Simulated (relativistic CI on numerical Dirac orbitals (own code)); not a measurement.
**Line list: Electric-dipole lines, At XLVII**

Computed by Dirac-Coulomb-Breit CI, KLI orbitals optimised for each configuration, a model potential for QED, unscaled Slater integrals (own radial code, finite nucleus).

Configuration list (outside the closed core [Ar] 3d10): 4s²4p⁶4d³, 4s²4p⁶4d²4f, 4s²4p⁵4d⁴, 4s4p⁶4d⁴, 4s4p⁶4d³4f, 4s²4p⁶4d²5s, 4s²4p⁶4d4f5s, 4s²4p⁶4d²5p, 4s²4p⁶4d²5d, 4s²4p⁵4d³5s, 4s²4p⁶4d4f², 4s²4p⁶4f³, 4s4p⁶4d4f³, 4s²4p⁶4f²5s, 4s²4p⁶4f²5p, 4s²4p⁶4d5s², 4s²4p⁶4f5s², 4s4p⁶4d4f5s², 4s²4p⁶5s²5p. Double excitations out of closed p, d and f shells are left out; levels of such configurations are missing from the list, as are those of other unlisted configurations, and high levels can miss mixing partners. These lack a partner that the ground configuration has and come out too high: 4s²4p⁶4d²5d, 4s²4p⁵4d³5s.

```
λ vac (nm)                  Lower                      Upper   A (s⁻¹)        gf  Branching (%)
    3.9581    4s²4p⁶4d³ ⁴F3/2 [1]   4s²4p⁶4d²4f ²F°5/2 [103]  2.90e+12  4.09e+00           99.5
    3.9586    4s²4p⁶4d³ ⁴F3/2 [1]     4s²4p⁵4d⁴ ²F°5/2 [102]  1.48e+12  2.09e+00           92.6
    3.9654    4s²4p⁶4d³ ⁴F5/2 [2]   4s²4p⁶4d²4f ²G°7/2 [165]  1.54e+12  2.91e+00           42.9
    3.9716    4s²4p⁶4d³ ⁴F5/2 [2]   4s²4p⁶4d²4f ⁴F°5/2 [164]  1.87e+12  2.65e+00           56.3
    3.9827    4s²4p⁶4d³ ²G7/2 [4]   4s²4p⁶4d²4f ²H°9/2 [171]  2.84e+12  6.76e+00           70.2
    3.9856    4s²4p⁶4d³ ²H9/2 [6]   4s²4p⁶4d²4f ²H°9/2 [171]  8.57e+11  2.04e+00           21.2
    3.9951    4s²4p⁶4d³ ⁴F5/2 [2]     4s²4p⁵4d⁴ ⁴D°5/2 [161]  8.08e+11  1.16e+00           37.4
    3.9993    4s²4p⁶4d³ ⁴F3/2 [1]      4s²4p⁵4d⁴ ²D°3/2 [96]  1.31e+12  1.26e+00           91.8
    3.9993    4s²4p⁶4d³ ⁴P3/2 [3]   4s²4p⁶4d²4f ⁴F°3/2 [166]  1.80e+12  1.72e+00           54.9
    4.0053    4s²4p⁶4d³ ²H9/2 [6]  4s²4p⁶4d²4f ²I°11/2 [168]  3.66e+12  1.06e+01           96.6
    4.0070    4s²4p⁶4d³ ⁴P3/2 [3]   4s²4p⁶4d²4f ⁴F°5/2 [164]  9.50e+11  1.37e+00           28.6
    4.0076    4s²4p⁶4d³ ⁴F3/2 [1]      4s²4p⁵4d⁴ ²D°3/2 [94]  1.04e+12  9.98e-01           87.3
    4.0346    4s²4p⁶4d³ ²G7/2 [4]   4s²4p⁶4d²4f ²G°7/2 [165]  1.45e+12  2.83e+00           40.4
    4.0561    4s²4p⁶4d³ ²D5/2 [7]   4s²4p⁶4d²4f ²F°7/2 [181]  9.89e+11  1.95e+00           54.8
    4.0748    4s²4p⁶4d³ ⁴F7/2 [8]   4s²4p⁶4d²4f ²F°7/2 [198]  1.45e+12  2.89e+00           45.2
    4.0884    4s²4p⁶4d³ ²D5/2 [7]   4s²4p⁶4d²4f ²D°3/2 [177]  1.71e+12  1.71e+00           60.2
    4.0987    4s²4p⁶4d³ ⁴F7/2 [8]   4s²4p⁶4d²4f ⁴G°9/2 [195]  1.57e+12  3.96e+00           47.5
    4.1039    4s²4p⁶4d³ ²D5/2 [7]   4s²4p⁶4d²4f ²F°7/2 [174]  8.50e+11  1.72e+00           35.5
    4.1096    4s²4p⁶4d³ ²D5/2 [7]   4s²4p⁶4d²4f ²F°5/2 [173]  1.52e+12  2.31e+00           59.7
    4.1251    4s²4p⁶4d³ ⁴F9/2 [9]  4s²4p⁶4d²4f ⁴G°11/2 [196]  1.80e+12  5.50e+00           60.0
    4.1350    4s²4p⁶4d³ ⁴F9/2 [9]   4s²4p⁶4d²4f ⁴G°9/2 [195]  1.52e+12  3.89e+00           45.9
    4.1446   4s²4p⁶4d³ ⁴P5/2 [12]   4s²4p⁶4d²4f ²D°5/2 [199]  1.50e+12  2.31e+00           50.1
    4.1489  4s²4p⁶4d³ ²H11/2 [13]  4s²4p⁶4d²4f ²I°13/2 [200]  2.63e+12  9.51e+00          100.0
    4.1950  4s²4p⁶4d³ ²H11/2 [13]  4s²4p⁶4d²4f ⁴G°11/2 [196]  1.11e+12  3.51e+00           37.1
    4.2067    4s²4p⁶4d³ ⁴F5/2 [2]   4s²4p⁶4d²4f ²G°7/2 [132]  6.76e+11  1.43e+00           43.3
    4.2745    4s²4p⁶4d³ ²H9/2 [6]   4s²4p⁶4d²4f ²G°9/2 [135]  1.08e+12  2.97e+00           72.9
    4.5025  4s²4p⁶4d³ ²H11/2 [13]     4s²4p⁵4d⁴ ²G°9/2 [180]  1.09e+12  3.32e+00           67.5
    4.5062    4s²4p⁶4d³ ⁴F7/2 [8]     4s²4p⁵4d⁴ ²F°7/2 [167]  7.23e+11  1.76e+00           41.6
    4.6677    4s²4p⁶4d³ ²H9/2 [6]      4s²4p⁵4d⁴ ²F°7/2 [90]  7.39e+11  1.93e+00           68.0
    4.6721  4s²4p⁶4d³ ²H11/2 [13]  4s²4p⁶4d²4f ²H°11/2 [163]  8.27e+11  3.25e+00           55.6
```

Terms are leading LS components. Brackets give the number of a level in order of energy, since labels repeat. The list gives strong lines, with weight on those to low levels, without lines whose two gauges differ by over a factor of 2.5, among the lowest 200 of 2172 levels, so that lines to higher ones, which can be the strongest, are missing. Levels whose partners in the same complex of configurations lie outside the list can be far off, and so can their lines. Rates are taken at the computed energies, electric ones in the length gauge.

At this charge energies of transitions that change n are usually good to better than 1 %, and those within a shell (Δn = 0) to a few per cent.

LS names give the leading component of a level, which can be under half, so a name can repeat, a term be missing and a line seem to break the LS rules.

Timing: the calculation behind this took 2.6 s on one thread of Arm Neoverse N1. The host was shared, so the time is rough.
